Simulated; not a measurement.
The numbers below are computed, except where a source is named.
Hs2.25+, configuration [Rn] 5f14 6d2.75 7s1 7p2 (fractional occupations, a model configuration).

Code: a radial shooting solver on a logarithmic mesh with Libxc functionals. Model: scalar-relativistic Kohn-Sham, LDA (Slater exchange, Perdew-Wang correlation), spin-unpolarised, spherical densities, point nucleus.

Energy parts (hartree):
| part | energy |
|---|---|
| total | -42602.2801 |
| kinetic | 55416.7354 |
| electron-nucleus | -112623.0906 |
| Hartree | 15220.4864 |
| exchange-correlation | -616.4113 |

Orbitals (lengths in bohr, moments of r in powers of bohr; <r^-3> diverges for s and p1/2; r(90%) holds 90 % of the orbital's charge):
| orbital | occ. | eigenvalue (hartree) | <r> | <r^2> | r(90%) | <r^-3> |
|---|---|---|---|---|---|---|
| 1s | 2 | -6433.463 | 0.01045 | 0.0001582 | 0.0198 | - |
| 2s | 2 | -1287.538 | 0.04389 | 0.002315 | 0.0693 | - |
| 2p | 6 | -986.6687 | 0.04360 | 0.002342 | 0.0717 | 97610 |
| 3s | 2 | -341.9888 | 0.1143 | 0.01502 | 0.169 | - |
| 3p | 6 | -261.4230 | 0.1232 | 0.01765 | 0.185 | 25290 |
| 3d | 10 | -209.8036 | 0.1133 | 0.01499 | 0.175 | 2336 |
| 4s | 2 | -96.23395 | 0.2443 | 0.06737 | 0.349 | - |
| 4p | 6 | -70.18406 | 0.2722 | 0.08410 | 0.392 | 7216 |
| 4d | 10 | -50.53442 | 0.2810 | 0.09066 | 0.413 | 625.1 |
| 4f | 14 | -31.71398 | 0.2680 | 0.08293 | 0.408 | 146.3 |
| 5s | 2 | -24.74863 | 0.4856 | 0.2638 | 0.683 | - |
| 5p | 6 | -16.17140 | 0.5600 | 0.3520 | 0.794 | 2007 |
| 5d | 10 | -9.15006 | 0.6369 | 0.4598 | 0.920 | 150.6 |
| 6s | 2 | -5.02351 | 1.017 | 1.152 | 1.43 | - |
| 6p | 6 | -2.83994 | 1.271 | 1.805 | 1.81 | 370.5 |
| 5f | 14 | -2.71430 | 0.7982 | 0.7470 | 1.22 | 23.53 |
| 6d | 2.75 | -1.17341 | 1.772 | 3.569 | 2.61 | 16.91 |
| 7s | 1 | -1.13164 | 2.345 | 6.114 | 3.32 | - |
| 7p | 2 | -0.69638 | 3.089 | 10.61 | 4.39 | 56.17 |

The highest occupied level is 7p at -18.949 eV. The density falls to 0.001 e/bohr^3 at r = 4.54 bohr. Summed over all electrons, <r^2> = 71.00 bohr^2, which gives a Langevin (diamagnetic) susceptibility term of -56.2 x 10^-6 cm^3/mol.

The run behind this took 0.24 s of wall time on one thread (processor not recorded).
